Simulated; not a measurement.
All-electron atom: Md LXXVII in [Ar] 3d7 (the NIST ground configuration). Calculated with a radial shooting solver on a logarithmic mesh with Libxc functionals: scalar-relativistic Kohn-Sham, BLYP, spin-polarised, spherical densities, finite nucleus; open shells are filled with parallel spins first (spin-orbit coupling, left out, can overturn this in heavy ions); Fermi nuclear charge, rms radius 5.89 fm (estimated from 0.836 A^(1/3) + 0.57 fm).

Normalised radial functions P(r) = r R(r), r in bohr:

| r | 2p down | 3p down | 4s down |
|---|---|---|---|
| 0.0007065 | 0.0329 | 0.0185 | 0.3805 |
| 0.0007903 | 0.0392 | 0.0221 | 0.4063 |
| 0.000891 | 0.0473 | 0.0266 | 0.4352 |
| 0.0009966 | 0.0563 | 0.0317 | 0.4631 |
| 0.001124 | 0.0679 | 0.0382 | 0.4940 |
| 0.001257 | 0.0809 | 0.0455 | 0.5235 |
| 0.001417 | 0.0975 | 0.0548 | 0.5555 |
| 0.001585 | 0.1160 | 0.0652 | 0.5854 |
| 0.001787 | 0.1397 | 0.0784 | 0.6171 |
| 0.001999 | 0.1661 | 0.0932 | 0.6458 |
| 0.002254 | 0.1997 | 0.1120 | 0.6748 |
| 0.002541 | 0.2399 | 0.1345 | 0.7013 |
| 0.002842 | 0.2845 | 0.1594 | 0.7226 |
| 0.003205 | 0.3411 | 0.1910 | 0.7408 |
| 0.003585 | 0.4035 | 0.2257 | 0.7520 |
| 0.004042 | 0.4823 | 0.2694 | 0.7563 |
| 0.004521 | 0.5685 | 0.3171 | 0.7515 |
| 0.005097 | 0.6766 | 0.3767 | 0.7350 |
| 0.005701 | 0.7938 | 0.4411 | 0.7071 |
| 0.006428 | 0.9391 | 0.5204 | 0.6617 |
| 0.00719 | 1.0950 | 0.6050 | 0.6030 |
| 0.008106 | 1.2853 | 0.7073 | 0.5207 |
| 0.009067 | 1.4860 | 0.8140 | 0.4245 |
| 0.01022 | 1.7264 | 0.9400 | 0.2998 |
| 0.01153 | 1.9925 | 1.0768 | 0.1530 |
| 0.01289 | 2.2626 | 1.2120 | -0.0026 |
| 0.01454 | 2.5715 | 1.3613 | -0.1857 |
| 0.01626 | 2.8728 | 1.4995 | -0.3668 |
| 0.01833 | 3.2010 | 1.6388 | -0.5636 |
| 0.0205 | 3.5021 | 1.7516 | -0.7397 |
| 0.02312 | 3.8049 | 1.8414 | -0.9065 |
| 0.02586 | 4.0536 | 1.8830 | -1.0267 |
| 0.02916 | 4.2651 | 1.8662 | -1.0993 |
| 0.03261 | 4.3936 | 1.7778 | -1.0981 |
| 0.03677 | 4.4393 | 1.5898 | -1.0071 |
| 0.04146 | 4.3751 | 1.2931 | -0.8124 |
| 0.04637 | 4.2086 | 0.9133 | -0.5359 |
| 0.05228 | 3.9166 | 0.4008 | -0.1499 |
| 0.05848 | 3.5482 | -0.1601 | 0.2688 |
| 0.06593 | 3.0730 | -0.8181 | 0.7352 |
| 0.07375 | 2.5826 | -1.4437 | 1.1318 |
| 0.08315 | 2.0444 | -2.0698 | 1.4447 |
| 0.093 | 1.5643 | -2.5570 | 1.5684 |
| 0.1049 | 1.1065 | -2.9183 | 1.4652 |
| 0.1173 | 0.7528 | -3.0677 | 1.1267 |
| 0.1322 | 0.4625 | -3.0108 | 0.5247 |
| 0.1479 | 0.2716 | -2.7692 | -0.1959 |
| 0.1668 | 0.1398 | -2.3544 | -1.0219 |
| 0.188 | 0.0646 | -1.8492 | -1.7586 |
| 0.2103 | 0.0281 | -1.3665 | -2.2432 |
| 0.2371 | 0.0101 | -0.9031 | -2.4595 |
| 0.2652 | 0.0034 | -0.5595 | -2.3665 |
| 0.2991 | 0.0009 | -0.3002 | -2.0133 |
| 0.3345 | 0.0002 | -0.1500 | -1.5527 |
| 0.3771 | 0.0000 | -0.0625 | -1.0459 |
| 0.4218 | 0.0000 | -0.0241 | -0.6466 |
| 0.4756 | 0.0000 | -0.0074 | -0.3354 |
| 0.532 | 0.0000 | -0.0020 | -0.1545 |
| 0.5998 | 0.0000 | -0.0004 | -0.0565 |
| 0.6709 | 0.0000 | -0.0001 | -0.0185 |
| 0.7564 | 0.0000 | 0.0000 | -0.0045 |

2p down: eigenvalue -28487 eV, 0 radial nodes, <r> = 0.0472 bohr, 90 % of the charge inside 0.0774 bohr. 3p down: eigenvalue -11123.1 eV, 1 radial node at r = 0.0567 bohr, <r> = 0.129 bohr, 90 % of the charge inside 0.193 bohr. 4s down (empty): eigenvalue -6474.1 eV, 3 radial nodes at r = 0.0129, 0.0545, 0.144 bohr, <r> = 0.243 bohr, 90 % of the charge inside 0.344 bohr.

The calculation behind this took 0.2 s of wall time on one thread (processor not recorded).
